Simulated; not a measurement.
`C[SiH]([SiH3])BN` + `CC=N` → `C/C=N\[SiH3]` + `C[SiH2]BN`  (cleavage of the Si–Si bond)

Isolated molecules relaxed with PBE0-D4/def2-TZVP; ΔE leaves out vibrations. CCSD(T)/CBS adds triple-zeta CCSD(T) − MP2 to the extrapolated MP2 energy (def2 sets, frozen cores). Functionals use def2-TZVPP. B3LYP here is the variant with VWN-RPA as its local correlation; programs differ in this. One conformer a species, not always the lowest.

(1) Is it downhill or uphill in electronic energy at CCSD(T)/CBS, and by how much? (Best estimate.)

(2) What do these levels give: PBE-D4, r2SCAN-D4, B3LYP-D4, ωB97X-V, ωB97M-V, r2SCAN, SCS-MP2/def2-TZVPP, CCSD(T)/def2-TZVPP, HF/def2-QZVPP, MP2/def2-QZVPP, SCS-MP2/def2-QZVPP, MP2/CBS(def2)? (Estimate.)

Largest T1 diagnostic among the species: 0.013.

Answers

(1) The program gave: Downhill: ΔE = -0.24 eV.

(2) Computed: PBE-D4 -0.09, r2SCAN-D4 -0.21, B3LYP-D4 -0.28, ωB97X-V -0.24, ωB97M-V -0.28, r2SCAN -0.21, SCS-MP2/def2-TZVPP -0.33, CCSD(T)/def2-TZVPP -0.22, HF/def2-QZVPP -0.45, MP2/def2-QZVPP -0.32, SCS-MP2/def2-QZVPP -0.35, MP2/CBS(def2) -0.32 eV.

In def2-TZVPP, CCSD(T) changes the Hartree–Fock value by +0.22 eV (the triples alone add +0.02 eV) and MP2 changes it by +0.13 eV. From PBE to PBE0 (25 % exact exchange), in def2-TZVPP and without D4, ΔE moves by −0.04 eV.

Wall-clock times of runs on species here (8 to 15 atoms): PBE-D4/def2-TZVPP single point (4 runs), 1.1 to 3.8 s each; CCSD(T)/def2-TZVPP single point (4 runs), 12 s to 16 min each. They ran on 2 to 4 threads of Arm Neoverse V2 or Intel Xeon at 2.8 GHz (where recorded). Some hosts were shared with other jobs. The program was a development build.
